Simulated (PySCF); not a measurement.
Checking a proposed structure

A compound C$_{3}$H$_{5}$F$_{3}$O gives the data below (simulated from a calculation) and was assigned the structure `CO[C@H](F)C(F)F`.

13C{1H} NMR (computed): δ 122.5 (CH), 110.3 (CH), 23.3 (CH3).

1H NMR (600 MHz, computed): δ 6.81 (m, 1H), 6.09 (m, 1H), 1.62 (m, 3H).

PySCF 2.14 calculation with GIAO PBE0/pcSseg-1 shieldings and structure optimised with GFN2-xTB; a single conformation, relativity neglected, in vacuum, equivalent nuclei averaged.

Shifts are taken against calculated references (same method and geometry level): TMS for 1H (σref 31.72) and 13C (σref 186.93).

Problem. Compare with the shifts computed for the proposed structure, pairing carbons in order of shift.

Solution. Numbering as in the mapped SMILES `[CH3:1][O:2][C@H:3]([F:4])[CH:5]([F:6])[F:7]`. Each H is labelled by its parent atom.

```tsv
atom	computed for proposal	given list	difference
C5	121.4	122.5	-1.1
C3	116.3	110.3	+6.0
C1	59.0	23.3	+35.7
```

The rms difference is 20.9 ppm and the largest +35.7 ppm at C1 (methyl carbon bonded to O). The proposal doesn't fit.

Problem. Which isomer fits?

Solution. `C[C@H](F)OC(F)F`.

Carbon types of the structure: 2 × CH, 1 × CH3, which accounts for all hydrogens. δC 122.5: sp3 CH bonded to 2 F and O; 3 electronegative neighbours deshield it. δC 110.3: sp3 CH bonded to F and O; 2 electronegative neighbours deshield it. δH 6.81: hydrogen on an sp3 CH bonded to 2 F and O; its carbon carries F and O, an electronegative neighbour. δH 6.09: hydrogen on an sp3 CH bonded to F and O; its carbon carries F and O, which withdraws density.

Other isomers checked: CCOC(F)(F)F (rms 25.5 ppm).

This is the structure that produced the data.

Splittings by 19F in the carbon and heteronuclear signals aren't shown, as no couplings were computed. Shifts are as computed. Against solution values, carbons near 30 ppm lie about +3 ppm off and those near 130 ppm about +5 ppm. Of 1211 compounds with measured shifts, 218 miss one by over three times the rms of a fit or turn the order of signals round; such compounds aren't used in these exercises. Multiplicities follow the n + 1 count of equivalent neighbours, as no J values were calculated; m marks all less simple cases, F and P coupling included.

Timing: 3 timed runs behind this (PBE0/pcSseg-1 NMR shielding; inputs of 12 atoms) took 11 to 37 s of wall time each, on one thread of AMD EPYC or Intel Xeon Platinum 8488C (where recorded). Some hosts were shared with other jobs.
